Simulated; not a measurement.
Consider the redistribution: `C[Si](N)(O)O[SiH3]` + `[BH2][AlH][CH3]` → `C[SiH](O)O[SiH3]` + `[BH2][Al]([CH3])[NH2]`.

Gas-phase electronic energies from the program, PBE0-D4/def2-TZVP geometries. CBS: MP2 limit from def2 TZ/QZ plus the TZ coupled-cluster correction, frozen cores. Functionals use def2-TZVPP. Each species was taken in one conformer, which may not be the lowest.

`C[Si](N)(O)O[SiH3]`:

Cartesian coordinates in Å:
```
C 1.211 -0.058 1.885
Si -0.134 0.008 0.619
N -0.982 -1.441 0.266
O -1.224 1.095 1.187
O 0.549 0.466 -0.799
Si 0.157 0.692 -2.368
H 0.822 -0.392 2.850
H 1.658 0.929 2.023
H 1.999 -0.748 1.576
H -0.566 -2.137 -0.332
H -1.569 -1.869 0.962
H -2.049 1.161 0.702
H 1.187 1.558 -2.992
H 0.116 -0.610 -3.086
H -1.175 1.346 -2.494
```

`[BH2][AlH][CH3]`:

```xyz
9

B    -1.784    0.936   -0.240
Al   -0.220   -0.184    0.649
C     1.470   -0.583   -0.260
H    -1.867    2.131   -0.149
H    -2.672    0.435   -0.876
H    -0.407   -0.726    2.142
H     1.493   -0.282   -1.310
H     2.295   -0.074    0.251
H     1.692   -1.654   -0.208
```

`C[SiH](O)O[SiH3]`:

```xyz
13

C     1.921    0.083    0.041
Si    0.408   -0.933   -0.267
O     0.135   -0.875   -1.887
O    -0.874   -0.347    0.566
Si   -1.850    0.947    0.774
H     2.780   -0.335   -0.490
H     2.158    0.114    1.107
H     1.775    1.108   -0.308
H     0.554   -2.342    0.179
H    -0.547   -1.444   -2.248
H    -1.072    2.212    0.687
H    -2.480    0.849    2.113
H    -2.910    0.963   -0.268
```

`[BH2][Al]([CH3])[NH2]`:

Z-matrix (Å, degrees):
```
C
Al 1 1.959
H 1 1.094 2 112.2
H 1 1.095 2 111.3 3 120.6
H 1 1.095 2 111.4 3 -120.7
N 2 1.777 1 117.7 3 -0.2
B 2 2.131 1 123.4 3 179.7
H 6 1.008 2 124.4 1 0.0
H 6 1.007 2 125.8 1 180.0
H 7 1.201 2 123.2 1 89.2
H 7 1.201 2 123.2 1 -89.1
```

```
 level  ΔE (kJ/mol)
PBE-D4        -24.5
   PBE        -27.4
```

(1) What does CCSD(T)/CBS give? (An estimate is asked.)

Largest T1 diagnostic among the species: 0.011.

Answers

(1) The calculation gave: -26.9 kJ/mol. The listed levels differ from it by 2.4, -0.5 kJ/mol.

In def2-TZVPP, CCSD(T) changes the Hartree–Fock value by −3.1 kJ/mol (the triples alone add −0.3 kJ/mol) and MP2 changes it by −5.4 kJ/mol. The D4 term adds +4.6 kJ/mol with B3LYP and +2.4 kJ/mol with PBE0; it sums over pairs of atoms, weighted by their polarisabilities, and B3LYP, whose exchange is more repulsive, gets the larger term.

B3LYP here is the variant with VWN-RPA as its local correlation; programs differ in this.

CCSD(T)/CBS has its own doubt, a few kJ/mol and more with outer-core shells, so smaller differences from it don't rank the levels.

Wall-clock times of runs on species here (9 to 15 atoms): PBE-D4/def2-TZVPP single point (4 runs), 1.9 to 9.5 s each on 2 threads, plus one NVIDIA H100 GPU for 2 of the runs; PBE0-D4/def2-TZVPP single point (4 runs), 2.5 to 9 s each on 2 threads, plus one NVIDIA H100 GPU for 2 of the runs; CCSD(T)/def2-TZVPP single point (4 runs), 6.5 s to 3.4 min each on 2 threads, plus one NVIDIA H100 GPU for 2 of the runs; PBE0-D4/def2-TZVP relaxation (4 runs), 13 s to 1.9 min each on 2 threads, plus one NVIDIA H100 GPU for 2 of the runs; PBE0-D4/def2-TZVP vibrational analysis (2 runs), 76 s to 2.2 min each on 2 threads. They ran on various AMD EPYC, Arm Neoverse and Intel Xeon processors. The hosts and some GPUs were shared with other jobs. The program was a development build.
